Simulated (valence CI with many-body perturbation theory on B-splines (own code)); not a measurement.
Es⁶⁶⁺: electric-dipole lines

Calculated by relativistic CI+MBPT: five valence electrons over a frozen Dirac-Fock core [Ar] 3d10, radial functions for each j: 9 s, 9 p, 8 d, 6 f, 3 g, 1 h, with the one-electron correlation potential Σ1, the two-electron term Σ2, the three-electron term Σ3, Breit, model QED; selected CI, second order for the rest (own B-spline code, finite nucleus).

No measured spectrum was set against this ion. As an estimate, large intervals hold to a few tenths of a per cent, small ones and those within an open d or f shell to about a per cent. Among the levels kept, up to 540 cm⁻¹ of a level comes from second order outside the variational space, and about a tenth of that is noise between levels of different J, which matters for small intervals.

Lines 101 to 150 of 223 in falling wavelength, among levels below 8788.4 × 10³ cm⁻¹, chosen from the strongest by gf and those to the six lowest levels. Wavelengths and rates use the calculated energies. Electric multipoles are in the length gauge, E1 and E2 with the static RPA response of the core. Weak lines are less certain than strong ones. Lines between different terms over intervals too small for the method are left out, as are lines whose strength nearly cancels. Where a level lies close to another of its J and parity, the split of strength between their lines is uncertain. The highest levels of a list are the least certain.

Levels are named by their leading jj configuration (3d3/2^4 stands for four electrons in 3d with j = 3/2), which in mixed levels can hold well under half, so a name can repeat and another be missing. Letters in brackets count levels of one name in rising energy.

```csv
λ vac (nm),Upper,Lower,A (s⁻¹),log gf,Branch %
3.680,(4s^2 4p1/2 4d3/2^2) J=3/2,(4s 4p1/2^2 4p3/2^2) J=3/2,7.15e+10,-1.24,0.3
3.655,(4s^2 4p1/2 4d3/2 4d5/2) J=7/2,(4s^2 4p1/2 4p3/2 4d3/2) J=7/2,2.51e+11,-0.40,37.4
3.649,(4s^2 4p1/2 4p3/2 4d5/2) J=3/2 [a],(4s^2 4p1/2 4p3/2^2) J=5/2,8.08e+10,-1.19,10.4
3.627,(4s^2 4p1/2 4d3/2 4d5/2) J=5/2,(4s^2 4p1/2 4p3/2 4d3/2) J=7/2,4.28e+10,-1.30,3.5
3.626,(4s^2 4p1/2 4p3/2 4f5/2) J=5/2 [b],(4s^2 4p1/2 4p3/2 4d3/2) J=3/2 [b],1.26e+11,-0.83,1.4
3.623,(4s^2 4p1/2 4p3/2 4f5/2) J=7/2 [a],(4s^2 4p1/2 4p3/2 4d3/2) J=5/2 [b],5.75e+10,-1.04,0.9
3.621,(4s^2 4p1/2 4p3/2 4f5/2) J=5/2 [a],(4s^2 4p1/2 4p3/2 4d3/2) J=5/2 [b],1.05e+11,-0.91,4.8
3.618,(4s^2 4p1/2 4p3/2 4d5/2) J=5/2 [a],(4s^2 4p1/2 4p3/2^2) J=5/2,5.03e+11,-0.23,67.9
3.614,(4s^2 4p1/2 4d3/2 4d5/2) J=9/2,(4s^2 4p1/2 4p3/2 4d3/2) J=7/2,2.78e+11,-0.26,82.2
3.588,(4s^2 4p1/2 4p3/2 4f5/2) J=5/2 [b],(4s^2 4p1/2 4p3/2 4d3/2) J=5/2 [b],1.89e+11,-0.66,2.1
3.567,(4s^2 4p1/2 4p3/2 4d5/2) J=3/2 [a],(4s^2 4p1/2 4p3/2^2) J=3/2,6.80e+11,-0.28,87.3
3.566,(4s^2 4p1/2 4d3/2 4d5/2) J=7/2,(4s^2 4p1/2 4p3/2 4d3/2) J=5/2 [a],3.62e+11,-0.26,54.1
3.561,(4s 4p1/2^2 4p3/2 4d5/2) J=5/2 [a],(4s 4p1/2^2 4p3/2^2) J=5/2,7.30e+11,-0.08,42.4
3.560,(4s 4p1/2^2 4p3/2 4d5/2) J=1/2,(4s 4p1/2^2 4p3/2^2) J=3/2,9.80e+10,-1.43,7.1
3.554,(4s^2 4p1/2 4d3/2 4d5/2) J=5/2,(4s^2 4p1/2 4p3/2 4d3/2) J=3/2 [a],3.01e+11,-0.47,24.3
3.543,(4s^2 4p1/2 4d3/2 4d5/2) J=3/2 [b],(4s^2 4p1/2 4p3/2 4d3/2) J=1/2 [b],2.67e+11,-0.70,2.1
3.541,(4s 4p1/2^2 4p3/2 4d5/2) J=1/2,(4s 4p1/2^2 4p3/2^2) J=1/2,1.15e+12,-0.37,83.5
3.539,(4s^2 4p1/2 4d3/2 4d5/2) J=5/2,(4s^2 4p1/2 4p3/2 4d3/2) J=5/2 [a],5.42e+11,-0.21,43.7
3.539,(4s^2 4p1/2^2 4d5/2) J=5/2,(4s^2 4p1/2^2 4p3/2) J=3/2,1.04e+12,0.07,100.0
3.538,(4s^2 4p1/2 4p3/2 4d5/2) J=5/2 [a],(4s^2 4p1/2 4p3/2^2) J=3/2,2.03e+11,-0.64,27.4
3.532,(4s^2 4p1/2 4d3/2 4d5/2) J=3/2 [b],(4s^2 4p1/2 4p3/2 4d3/2) J=3/2 [b],5.10e+11,-0.42,4.0
3.524,(4s 4p1/2^2 4p3/2 4d5/2) J=3/2 [b],(4s 4p1/2^2 4p3/2^2) J=3/2,1.40e+11,-0.98,2.7
3.516,(4s^2 4p1/2 4p3/2 4d5/2) J=3/2 [b],(4s^2 4p1/2 4p3/2^2) J=1/2,1.08e+12,-0.10,82.9
3.508,(4s^2 4p1/2 4d3/2 4d5/2) J=3/2 [a],(4s^2 4p1/2 4p3/2 4d3/2) J=1/2 [a],3.02e+11,-0.65,21.8
3.508,(4s^2 4p1/2 4d3/2 4d5/2) J=3/2 [a],(4s^2 4p1/2 4p3/2 4d3/2) J=3/2 [a],7.36e+11,-0.27,53.1
3.506,(4s 4p1/2^2 4p3/2 4d5/2) J=3/2 [b],(4s 4p1/2^2 4p3/2^2) J=1/2,8.85e+11,-0.19,17.0
3.497,(4s^2 4p1/2 4p3/2 4f5/2) J=5/2 [c],(4s^2 4p1/2 4p3/2 4d3/2) J=3/2 [b],1.17e+12,0.11,14.2
3.496,(4s^2 4p1/2 4p3/2 4d5/2) J=1/2,(4s^2 4p1/2 4p3/2^2) J=1/2,1.40e+12,-0.29,86.8
3.494,(4s^2 4p1/2 4d3/2 4d5/2) J=3/2 [a],(4s^2 4p1/2 4p3/2 4d3/2) J=5/2 [a],1.49e+11,-0.96,10.8
3.488,(4s 4p1/2^2 4p3/2 4d5/2) J=7/2 [a],(4s 4p1/2^2 4p3/2^2) J=5/2,1.09e+12,0.20,75.6
3.488,(4s 4p1/2^2 4p3/2 4d5/2) J=5/2 [b],(4s 4p1/2^2 4p3/2^2) J=3/2,1.78e+12,0.29,32.4
3.486,(4s^2 4p1/2 4d3/2 4d5/2) J=1/2,(4s^2 4p1/2 4p3/2 4d3/2) J=1/2 [a],1.05e+12,-0.42,74.8
3.486,(4s^2 4p1/2 4d3/2 4d5/2) J=1/2,(4s^2 4p1/2 4p3/2 4d3/2) J=3/2 [a],2.94e+11,-0.97,20.9
3.475,(4s 4p1/2^2 4p3/2 4d5/2) J=3/2 [a],(4s 4p1/2^2 4p3/2^2) J=5/2,1.38e+11,-1.00,3.6
3.475,(4s^2 4p1/2 4p3/2 4d5/2) J=5/2 [b],(4s^2 4p1/2 4p3/2^2) J=5/2,3.73e+11,-0.39,15.4
3.451,(4s^2 4p1/2 4p3/2 4d5/2) J=7/2 [b],(4s^2 4p1/2 4p3/2^2) J=5/2,1.91e+12,0.44,100.0
3.414,(4s^2 4p1/2 4p3/2 4d5/2) J=3/2 [b],(4s^2 4p1/2 4p3/2^2) J=5/2,1.66e+11,-0.94,12.8
3.401,(4s^2 4p1/2 4p3/2 4d5/2) J=5/2 [b],(4s^2 4p1/2 4p3/2^2) J=3/2,2.04e+12,0.33,84.0
3.392,(4s 4p1/2^2 4p3/2 4d5/2) J=7/2 [b],(4s 4p1/2^2 4p3/2^2) J=5/2,7.24e+11,0.00,14.1
3.389,(4s^2 4p1/2 4p3/2 4f5/2) J=7/2 [b],(4s^2 4p1/2 4p3/2 4d3/2) J=7/2,5.28e+10,-1.14,1.1
3.342,(4s^2 4p1/2 4p3/2 4d5/2) J=3/2 [b],(4s^2 4p1/2 4p3/2^2) J=3/2,2.89e+08,-3.71,0.0
3.336,(4s^2 4p1/2^2 4f5/2) J=5/2,(4s^2 4p1/2^2 4d3/2) J=3/2,8.37e+11,-0.08,97.5
3.334,(4s^2 4p1/2 4p3/2 4f5/2) J=5/2 [a],(4s^2 4p1/2 4p3/2 4d3/2) J=3/2 [a],8.61e+11,-0.07,39.3
3.324,(4s^2 4p1/2 4p3/2 4d5/2) J=1/2,(4s^2 4p1/2 4p3/2^2) J=3/2,1.57e+11,-1.28,9.7
3.322,(4s^2 4p1/2 4p3/2 4f5/2) J=7/2 [a],(4s^2 4p1/2 4p3/2 4d3/2) J=5/2 [a],7.25e+11,-0.02,11.5
3.313,(4s^2 4p1/2 4p3/2 4f5/2) J=7/2 [b],(4s^2 4p1/2 4p3/2 4d3/2) J=5/2 [a],5.39e+11,-0.15,11.4
3.308,(4s^2 4p1/2 4p3/2 4f5/2) J=3/2,(4s^2 4p1/2 4p3/2 4d3/2) J=1/2 [a],7.68e+11,-0.30,64.7
3.308,(4s^2 4p1/2 4p3/2 4f5/2) J=3/2,(4s^2 4p1/2 4p3/2 4d3/2) J=3/2 [a],9.88e+10,-1.19,8.3
3.306,(4s^2 4p1/2 4p3/2 4f5/2) J=5/2 [b],(4s^2 4p1/2 4p3/2 4d3/2) J=3/2 [a],2.18e+11,-0.67,2.4
3.293,(4s^2 4p1/2 4p3/2 4f5/2) J=5/2 [b],(4s^2 4p1/2 4p3/2 4d3/2) J=5/2 [a],1.16e+11,-0.95,1.3
```

Task: How does gf follow from A for the line at 3.392 nm?

Result: gf = 1.4992 × (2J+1)_upper × A / σ², with σ = 2947961 cm⁻¹ and 2J+1 = 8: gf = 1.00.

The run behind this took 3.9 min (wall time) on one thread of Intel Xeon Platinum 8488C (Sapphire Rapids). The host was shared with other jobs.
